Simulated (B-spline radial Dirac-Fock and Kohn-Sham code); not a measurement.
**Relativistic shifts of the levels of Md³⁺**

System: mendelevium as Md³⁺ in the configuration [Rn] 5f12.

Both columns are ΔSCF binding energies of the configuration average from a B-spline atomic structure program: non-relativistic Hartree-Fock with a point nucleus, and Dirac-Fock with a finite nucleus and the Coulomb interaction alone, averaged over the two j levels with weights 2j+1.

```
shell  Hartree-Fock (eV)  Dirac-Fock (eV)  shift (eV)  shift (%)
   1s           122636.5         146587.3   +23950.81     +19.53
   2s            21847.1          28585.9    +6738.82     +30.85
   2p            21177.3          23525.3    +2348.00     +11.09
   3s             5754.2           7517.5    +1763.38     +30.65
   3p             5420.8           6104.6     +683.85     +12.62
   3d             4804.3           4775.9      -28.40      -0.59
   4s             1575.2           2076.6     +501.37     +31.83
   4p             1415.0           1604.3     +189.39     +13.39
   4d             1116.8           1107.3       -9.47      -0.85
   5s              382.9            515.4     +132.46     +34.60
   5p              315.4            360.3      +44.89     +14.23
   5d              194.8            188.7       -6.06      -3.11
   5f              51.08            40.54      -10.55     -20.64
   6s              76.84            101.9      +25.08     +32.64
   6p              55.22            61.41       +6.18     +11.20
```

Relativity binds 1s, 2s, 2p, 3s, 3p, 4s, 4p, 5s, 5p, 6s, 6p more strongly, among those listed most of all 5s in relative terms, and 3d, 4d, 5d, 5f more weakly, because the contracted s and p shells screen the nucleus better.

Values without a named source are computed, but for edge energies of neutral atoms, which are taken from tables.
